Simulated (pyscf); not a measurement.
# Concerted two-bond exchange: H₂B–CH₂–CH₃ (SMILES BCC) → H₃C–BH–CH₃ (SMILES CBC)

Gas phase, singlet surface, charge 0. Bonds broken: C1–C2, B3–H10. Bonds formed: C1–B3, C2–H10. Structures and frequencies: ωB97X-D3(BJ)/def2-SVP in PySCF. MP2 and CC: frozen core, UHF for open shells. ΔMP2 is the change of the MP2 total energy from the triple- to the quadruple-zeta basis.

Transition state (Å):

```xyz
10

C     -1.7404     0.7438    -0.0963
C      0.5745    -0.1521     0.0151
B     -0.7774    -0.6100    -0.4556
H     -2.7658     0.4123    -0.3151
H     -1.6908     1.0685     0.9536
H     -1.5025     1.5950    -0.7506
H      0.7031     0.2123     1.0461
H      1.5047    -0.0801    -0.5743
H     -0.8801    -1.0431    -1.5885
H     -1.1323    -1.3613     0.4723
```

One imaginary mode, 547i cm⁻¹; descent along it reached the two sides named, in the forms told below.

```
bond    change  reactant side (Å)  saddle  product side
------  ------  -----------------  ------  ------------
C1–C2   breaks              1.562   2.485           2.8
B3–H10  breaks              1.212   1.246         2.143
C1–B3    forms              2.215   1.700         1.571
C2–H10   forms              2.403   2.141         1.110
```

Electronic energies relative to the reactant's lowest minimum found (kJ/mol):

| level | barrier | reaction energy | reverse barrier |
|---|---|---|---|
| ωB97X-D3(BJ)/def2-TZVP | 225.0 | -60.4 | 285.4 |
| PBE/def2-TZVP | 181.8 | -65.3 | 247.2 |
| r²SCAN/def2-TZVP | 196.5 | -67.0 | 263.5 |
| B3LYP-D3(BJ)/def2-TZVP | 202.1 | -62.0 | 264.1 |
| PBE0-D3(BJ)/def2-TZVP | 208.7 | -63.6 | 272.2 |
| M06-2X/def2-TZVP | 222.6 | -60.2 | 282.8 |
| ωB97M-D3(BJ)/def2-TZVP | 214.9 | -62.9 | 277.8 |
| HF/def2-TZVP | 260.3 | -55.3 | 315.6 |
| MP2/def2-QZVPP | 235.4 | -61.8 | 297.2 |
| CCSD/def2-TZVPP | 229.5 | -59.7 | 289.2 |
| CCSD(T)/def2-TZVPP | 216.9 | -60.2 | 277.1 |
| CCSD(T)/def2-TZVPP + ΔMP2(QZVPP) | 217.5 | -60.7 | 278.2 |

With CCSD(T)/def2-TZVPP + ΔMP2(QZVPP) energies and thermal terms (ideal gas, 1 atm, RRHO with modes under 100 cm⁻¹ raised to 100, one conformer, R ln 2 for chiral ones without a mode under 150 cm⁻¹), in kJ/mol:

```csv
T (K),ΔH‡,ΔG‡,ΔH,ΔG
298,208.6,210.7,-60.1,-60.6
600,207.7,213.1,-59.2,-61.4
900,206.5,216.0,-58.9,-62.5
1200,204.9,219.5,-58.9,-63.8
```

On the reactant side the descent ends in a point that may be a rotor saddle (no frequency run), 11.6 kJ/mol over the lowest minimum found and 213.3 kJ/mol under the saddle at ωB97X-D3(BJ)/def2-TZVP. The same reactant has a lower saddle, but it leads back to the same molecule, H₂B–CH₂–CH₃, with boron moved to the other carbon, one hydrogen passed from carbon to boron and a different one from boron to the carbon it left (barrier +95.4 kJ/mol at ωB97M-D3(BJ)/def2-TZVP, against +214.9 kJ/mol here). This is the saddle that the search found; another between the same sides may lie lower. The CCSD(T) − MP2 part came from the unnamed code, without density fitting, on the same reference.
